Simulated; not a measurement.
Values are calculated unless marked as measured or tabulated.
Rn22+, 64 electrons, occupied as [Kr] 4d10 4f14 5s2 5p2.

Level of theory: Dirac Kohn-Sham, Wu-Cohen GGA, spin-unpolarised, spherical densities, finite nucleus; open shells fill j = l - 1/2 first; Fermi nuclear charge, rms radius 5.6915 fm (a radial shooting solver on a logarithmic mesh with Libxc functionals).

Energy parts (eV):
part                       energy
total                  -637416.19
kinetic                 755951.03
electron-nucleus      -1589808.56
Hartree                 207397.61
exchange-correlation    -10956.26

Orbitals (lengths in bohr, moments of r in powers of bohr; <r^-3> diverges for s and p1/2; r(max) is where P^2 peaks):
orbital  occ.  eigenvalue (eV)    r(max)  <1/r>  <r^-3>
1s1/2       2        -98893.76  0.009128  109.2       -
2s1/2       2        -18432.87   0.05366  27.24       -
2p1/2       2        -17768.94   0.03888  27.21       -
2p3/2       4        -15016.91   0.04707  21.09   27720
3s1/2       2        -4914.536    0.1510  9.977       -
3p1/2       2        -4610.817    0.1402  9.893       -
3p3/2       4        -3987.212    0.1566  8.283    6692
3d3/2       4        -3490.311    0.1211  8.187    1183
3d5/2       6        -3359.497    0.1255  7.841   944.0
4s1/2       2        -1559.682    0.3372  4.277       -
4p1/2       2        -1424.958    0.3337  4.172       -
4p3/2       4        -1266.191    0.3660  3.620    1720
4d3/2       4        -1046.821    0.3549  3.440   281.7
4d5/2       6        -1016.879    0.3644  3.321   219.7
4f5/2       6        -729.8575    0.3146  3.046   52.29
4f7/2       8        -722.3883    0.3187  3.002   49.42
5s1/2       2        -672.4533    0.6928  2.001       -
5p1/2       2        -618.5525    0.7111  1.919       -
5p3/2       0        -574.6276    0.7681  1.741   489.5

The highest occupied level is 5p1/2 at -618.55 eV. Summed over all electrons, <r^2> = 8.459 bohr^2, which gives a Langevin (diamagnetic) susceptibility term of -6.7 x 10^-6 cm^3/mol. The electron density at the nucleus is 3.759e+06 e/bohr^3. The density falls to 0.001 e/bohr^3 at r = 1.59 bohr. For comparison, the ionisation energy in NIST's Atomic Spectra Database is 640 eV (theoretical). In exact Kohn-Sham theory the highest level is minus the ionisation energy, but local and semilocal functionals leave it too shallow, through self-interaction and a potential that decays too fast; potentials with the right tail come closer.

Beside tabulated values, note that spin-unpolarised runs miss the spin-polarisation part of the exchange energy of open shells.

Timing: the calculation behind this needed 0.12 s (wall time) on one thread (processor not recorded).
